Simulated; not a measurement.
Results of a calculation; reference values are marked as such.
All-electron atom: Cl3+ in [Ne] 3s2 3p2.

Code: a radial shooting solver on a logarithmic mesh with Libxc functionals. Model: scalar-relativistic Kohn-Sham, PBE, spin-polarised, spherical densities, finite nucleus; open shells are filled with parallel spins first; Fermi nuclear charge, rms radius 3.3654 fm.

Energy parts (eV):
part                      energy
total                 -12480.128
kinetic                12539.105
electron-nucleus      -29162.580
Hartree                 4874.707
exchange-correlation    -731.360

Orbitals (lengths in bohr, moments of r in powers of bohr; r(90%) holds 90 % of the orbital's charge):
\begin{tabular}{lrrr}
orbital & occ. & eigenvalue (eV) & r(90%) \\ \hline
1s up & 1 & -2797.850 & 0.162 \\
1s down & 1 & -2797.404 & 0.162 \\
2s up & 1 & -297.6402 & 0.693 \\
2s down & 1 & -297.2060 & 0.693 \\
2p up & 3 & -236.8313 & 0.673 \\
2p down & 3 & -236.2278 & 0.673 \\
3s up & 1 & -60.1713 & 2.06 \\
3s down & 1 & -56.9444 & 2.08 \\
3p up & 2 & -46.3496 & 2.28 \\
3p down & 0 & -43.2368 & 2.32 \\
3d up & 0 & -27.0325 & 2.84 \\
3d down & 0 & -24.4005 & 2.98 \\
4s up & 0 & -20.8700 & 4.63 \\
\end{tabular}

The highest occupied level is 3p up at -46.350 eV. For comparison, the ionisation energy in NIST's Atomic Spectra Database is 53.2 eV (semi-empirical). In exact Kohn-Sham theory the highest level is minus the ionisation energy, but local and semilocal functionals leave it too shallow, through self-interaction and a potential that decays too fast; potentials with the right tail come closer. Summed over all electrons, <r^2> = 11.45 bohr^2, which gives a Langevin (diamagnetic) susceptibility term of -9.07 x 10^-6 cm^3/mol. The electron density at the nucleus is 3613 e/bohr^3 (large components only). Spin moment in Bohr magnetons: 2.

Time and hardware: the run behind this needed 0.17 s of wall time on one thread (processor not recorded).
